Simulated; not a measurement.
Name a neutral molecule of C, N, O, Sb and H with HOMO–LUMO gap (PBE0/def2-TZVPP) between 4.05 and 4.35 eV and size of the dipole moment (ωB97M-V/def2-TZVPP) between 2.85 and 3.15 D (PBE0-D4/def2-TZVP geometry).

`O=[C]1[NH][SbH]1` (4.24 eV, 2.90 D). Other molecules can fit too; these were computed, each in one conformer that needn't be the lowest.

Wall time of a run on this molecule: PBE0-D4/def2-TZVP vibrational analysis, 89 s. It ran on 2 threads of Arm Neoverse V1. Shared host; development build.
